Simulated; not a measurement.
`C[CH]([SiH3])[AlH][AlH2]` + NH₃ → `C[CH]([SiH3])[AlH][NH2]` + `[AlH3]`  (cleavage of the Al–Al bond)

Calculated with an electronic-structure code (gas phase, PBE0-D4/def2-TZVP geometries, no zero-point term in ΔE). CBS: MP2 limit from def2 TZ/QZ plus the TZ coupled-cluster correction, frozen cores. This one scheme is used for every species. Functionals use def2-TZVPP. B3LYP here is the variant with VWN-RPA as its local correlation; programs differ in this. One conformer a species, not always the lowest.

Q: Is it downhill or uphill in electronic energy at CCSD(T)/CBS, and by how much? (Best estimate.)

A: The calculation gave: Downhill: ΔE = -94.6 kJ/mol.

Q: What do these levels give: PBE-D4, PBE0-D4, B3LYP-D4, ωB97M-V, B2PLYP, PBE, MP2/def2-TZVPP, SCS-MP2/def2-TZVPP, MP2/def2-QZVPP, HF/CBS(def2), MP2/CBS(def2), CCSD/CBS(def2)? (Best estimate.)

A: Computed: PBE-D4 -78.3, PBE0-D4 -80.9, B3LYP-D4 -99.2, ωB97M-V -106.6, B2PLYP -102.1, PBE -78.0, MP2/def2-TZVPP -104.9, SCS-MP2/def2-TZVPP -104.4, MP2/def2-QZVPP -106.0, HF/CBS(def2) -105.0, MP2/CBS(def2) -106.0, CCSD/CBS(def2) -95.7 kJ/mol.

Largest T1 diagnostic among the species: 0.011.

Wall-clock times of runs on species here (4 to 15 atoms): B97M-V/def2-TZVPP single point (2 runs), 1 to 1.2 s each on 2 threads; CCSD(T)/def2-TZVPP single point (4 runs), 0.85 s to 16 min each on 2 to 4 threads. They ran on AMD EPYC 7R13 or Arm Neoverse V2 (where recorded). Some hosts were shared, so the times are rough. The program was a development build.
